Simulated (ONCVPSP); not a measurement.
Pa (Z = 91): one change to an ONCV potential, before and after

* Element: Pa
* Generator: ONCVPSP 4.0.1
* Type: optimised norm-conserving Vanderbilt (ONCV)
* Functional: PBEsol
* Relativity: scalar-relativistic
* Frozen core: [Xe] 4f14 5d10
* Valence charge: 13
* Reference configuration: 5f1.5 6s2 6p6 6d1.5 7s2
* Partial waves: 6s+7s: rc 2.40 bohr, ncon 5, nbas 10, qcut 4 1/bohr, 2 projectors; 6p: rc 1.80 bohr, ncon 4, nbas 7, qcut 3.8 1/bohr, 2 projectors, debl 1.5 Ha; 6d: rc 2.75 bohr, ncon 5, nbas 9, qcut 3.8 1/bohr, 2 projectors, debl 3.2 Ha; 5f: rc 1.95 bohr, ncon 4, nbas 9, qcut 7.7 1/bohr, 2 projectors, debl 3.4 Ha
* Local potential: polynomial inside 1.70 bohr (lpopt 5, dvloc0 6 Ha)
* Core correction: none

Change: d: qcut 5.

Cutoffs: the cutoffs (Ha) at which the residual kinetic energy of the hardest occupied pseudo-wave falls to 1 and 0.1 mHa per electron; they do not see the model core or the augmentation charge, which bear on the density cutoff. Errors are all-electron minus pseudo energies relative to the spin-unpolarised reference configuration.

Problem. What does the change do?

Solution. The potential gets neither clearly harder nor softer (38 Ha and 46 Ha → 38 Ha and 46 Ha); both files keep a bound ghost (s); of the 4 tests that both files solve, the error grows in 0 and shrinks in 2 by more than 15 % and 0.3 meV (median size 11.2 → 10.6 meV).

```tsv
quantity	base	changed
cutoff, loose	38 Ha	38 Ha
cutoff, tight	46 Ha	46 Ha
loose cutoff by channel	s 7.7 Ha, p 38 Ha, d 4.4 Ha, f 26 Ha	s 7.7 Ha, p 38 Ha, d 4.5 Ha, f 26 Ha
bound ghosts	s	s
GHOST(+) flags under 300 eV	s at 140.4 eV	s at 140.4 eV
error for 5f2 6s2 6p6 6d1 7s2, meV [ΔE -0.26 eV]	+4.3	+3.3
error for 5f2 6s2 6p6 6d1 7s1, meV [ΔE 6.37 eV]	+9.6	+8.8
error for 5f2 6s2 6p6 6d1 7s0, meV [ΔE 18.19 eV]	+13	+12
error for 5f2 6s2 6p6 6d0 7s2 7p1, meV [ΔE 1.38 eV]	+16	+13
s: phases at 2.44 bohr within 0.05 rad from the reference energy up to (Ha; the scan ends near 5)	0.3	0.3
p: phases at 1.82 bohr within 0.05 rad from the reference energy up to (Ha; the scan ends near 5)	4.0	4.0
d: phases at 2.79 bohr within 0.05 rad from the reference energy up to (Ha; the scan ends near 5)	to the end of the scan	to the end of the scan
f: phases at 1.98 bohr within 0.05 rad from the reference energy up to (Ha; the scan ends near 5)	to the end of the scan	to the end of the scan
```

 A true bound ghost makes a file unfit for plane-wave use even where its test errors are small: the radial tests pick states by their node count and pass the ghost by.

Run times: of two timed runs behind this, the shorter took 8.7 s of wall time and the longer 9.2 s, on one thread (processor not recorded).
